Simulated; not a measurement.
**A geometry optimisation of CH3Al2Br with PBE0-D3(BJ)/def2-SVP**

The starting geometry of this gas-phase singlet was optimised with GFN2-xTB.

```yaml
atoms:
  - { symbol: C, position_ang: [1.3673, -0.7347, -0.3437] }
  - { symbol: Al, position_ang: [-2.9578, 0.8082, 0.3335] }
  - { symbol: Al, position_ang: [-0.5830, -0.2586, -0.1020] }
  - { symbol: Br, position_ang: [-1.8147, 2.8280, 0.8014] }
  - { symbol: H, position_ang: [1.9418, 0.0887, -0.8031] }
  - { symbol: H, position_ang: [1.5583, -1.6177, -0.9737] }
  - { symbol: H, position_ang: [1.8732, -0.9409, 0.6157] }
```

Where would you expect an optimisation with PBE0-D3(BJ)/def2-SVP to take it?

A new bond forms, giving a structure with Br4 bridging Al3 and Al2, given below by its coordinates. Distances that change by over a tenth: Al2–Br4 (2.37 → 2.72 Å). Contacts that close: Al3–Br4 (3.44 → 2.49 Å).

The energy falls by 0.69 eV over 17 steps:

```csv
step,E − E(last) (eV)
1,0.687
3,0.402
5,0.218
6,0.121
8,0.020
10,0.004
12,0.001
13,0.001
15,0.000
17,0.000
```

Final geometry (Å):

```xyz
7

C     1.2418   -0.5621   -0.3182
Al   -3.1911    0.7585    0.2141
Al   -0.6911   -0.2125   -0.1887
Br   -0.8771    2.0484    0.8364
H     1.7333    0.2110   -0.9337
H     1.4610   -1.5457   -0.7629
H     1.7084   -0.5247    0.6812
```

Frequencies at the end are all real (lowest 79 cm⁻¹). Run with an electronic-structure code, 34 s on 1 thread of Intel(R) Xeon(R) 6975P-C (Granite Rapids), with other jobs on the host.
